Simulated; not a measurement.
Basis sets compared for Ga(NH2tBu)Et3 (C₁₀H₂₆GaN). The state is a singlet with charge 0. Geometry PBE-D4/def2-SVP. The program on 4 threads of Arm Neoverse V1 on a shared host; times are rough, and most runs start from earlier orbitals.

```xyz
38

Ga   -0.3131   -0.8947    0.0004
N    -0.1277    1.2123   -0.5929
C     0.3590    2.3552    0.2451
C     0.3565    3.6415   -0.5999
C    -0.5859    2.5039    1.4441
C     1.7822    2.0308    0.7164
H     0.4558    1.1439   -1.4413
H    -1.0737    1.4298   -0.9419
H     1.0244    3.5440   -1.4813
H     0.7116    4.5068   -0.0050
H    -0.6643    3.8810   -0.9643
H    -1.6276    2.6982    1.1139
H    -0.5911    1.5876    2.0641
H    -0.2687    3.3556    2.0771
H     1.7975    1.1157    1.3379
H     2.4642    1.8688   -0.1437
H     2.1865    2.8703    1.3152
C     1.5815   -1.4859    0.3712
C     1.7253   -3.0097    0.2361
H     1.8946   -1.1683    1.3905
H     2.2812   -0.9790   -0.3308
H     2.7607   -3.3710    0.4265
H     1.0643   -3.5513    0.9467
H     1.4453   -3.3611   -0.7802
C    -1.0086   -1.4870   -1.8079
C    -0.0368   -1.2844   -2.9778
H    -1.9866   -0.9983   -2.0241
H    -1.2506   -2.5697   -1.7127
H    -0.4184   -1.6755   -3.9480
H     0.1955   -0.2084   -3.1602
H     0.9398   -1.7825   -2.7927
C    -1.6685   -0.9002    1.4943
C    -2.3107   -2.2858    1.6659
H    -2.4583   -0.1428    1.2884
H    -1.1901   -0.5872    2.4494
H    -3.0689   -2.3191    2.4799
H    -2.8219   -2.6192    0.7374
H    -1.5543   -3.0647    1.9044
```

Binding counts from free atoms (Ga doublet, N quartet, C triplet, H doublet) in the same basis, without a counterpoise term.

```csv
level,functions,energy (Eh),HOMO (eV),LUMO (eV),binding per atom (eV),wall time
PBE-D4/def2-SVP,316,-2374.8687,-4.86,-0.25,4.05,11 s
PBE0-D4/def2-SVP,316,-2375.0043,-6.08,0.61,4.01,22 s
```

Question: Estimate the rows for PBE-D4/def2-TZVP, PBE0-D4/def2-TZVP.

Answer: 
```
            level  functions  energy (Eh)  HOMO (eV)  LUMO (eV)  binding per atom (eV)  wall time
 PBE-D4/def2-TZVP        545   -2375.6055      -4.98      -0.70                   4.02       20 s
PBE0-D4/def2-TZVP        545   -2375.7258      -6.15       0.11                   3.97       49 s
```
